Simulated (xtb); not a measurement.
Cl$_{4}$Sb, charge +1, singlet, geometry from GFN2-xTB.

Here is a job for xtb.
```
$ xtb mol.xyz --gfn 2 --chrg 1 --etemp 1000 --json

# file mol.xyz
5

Sb    -0.00000000    -0.00000000     0.00000000
Cl     1.84740184    -0.63968342    -1.20239968
Cl     0.62122222     0.48888872     2.15474458
Cl    -0.93603228     1.85924544    -0.96690403
Cl    -1.53259177    -1.70845074     0.01455913
```

Question: Estimate the partial charges in atom order that xtb with GFN2-xTB returns for this input.

Answer: Sb1 0.35, Cl2 0.16, Cl3 0.16, Cl4 0.16, Cl5 0.16

Question: Predict the HOMO-LUMO gap from GFN2-xTB.

Answer: 3.82 eV

Question: Estimate the total energy (a free energy at this electronic temperature) that GFN2-xTB returns for this input.

Answer: -20.0732 Eh
